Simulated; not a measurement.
The first iterations of a band of AlCl2H + H3Si (8 atoms, charge 0, multiplicity 2).

Computed with UKS PBE0-D4/6-31G*.

```json
{
  "movable images": "9",
  "climbing image": "yes",
  "spring": "5.0 eV/Å²",
  "optimiser": "quadratic models (default)",
  "start path": "through a guess of the saddle point",
  "force threshold": "0.05 eV/Å",
  "iteration limit": "48",
  "end points": "relaxed"
}
```

First end point:

```xyz
8
Properties=species:S:1:pos:R:3
Al 0.000 0.000 -0.606
H 0.000 0.000 0.965
Cl 1.791 0.000 -1.684
Cl -1.792 0.000 -1.684
Si 0.002 0.000 4.243
H -0.767 -1.194 4.695
H 1.417 -0.067 4.701
H -0.651 1.261 4.693
```

Last end point:

```xyz
8
Properties=species:S:1:pos:R:3
Al 0.000 0.000 -0.670
H 0.001 0.000 2.413
Cl 1.813 0.000 -1.758
Cl -1.814 0.000 -1.756
Si 0.000 0.000 3.908
H -0.759 -1.182 4.395
H 1.403 -0.066 4.396
H -0.645 1.249 4.394
```

| iteration | highest image above the first end (eV) | largest band force component (eV/Å) |
| --- | --- | --- |
| 1 | 0.222 | 2.112 |
| 2 | 0.142 | 0.619 |

Task: Does the band converge within its limit, and where does its top end?

Result: The forces met the threshold. It ended after 8 iterations with the highest image 0.061 eV above the first end. A vibrational analysis at the climbing image gives 2 clearly imaginary modes (165i, 53i cm⁻¹): a point of higher order. A lower path may pass nearby, or the ends, which weren't checked, may share the extra mode.

The run took 4.7 min on 2 threads of Intel(R) Xeon(R) Platinum 8375C CPU @ 2.90GHz (Ice Lake), with other jobs on the host, peak memory 0.28 GiB.
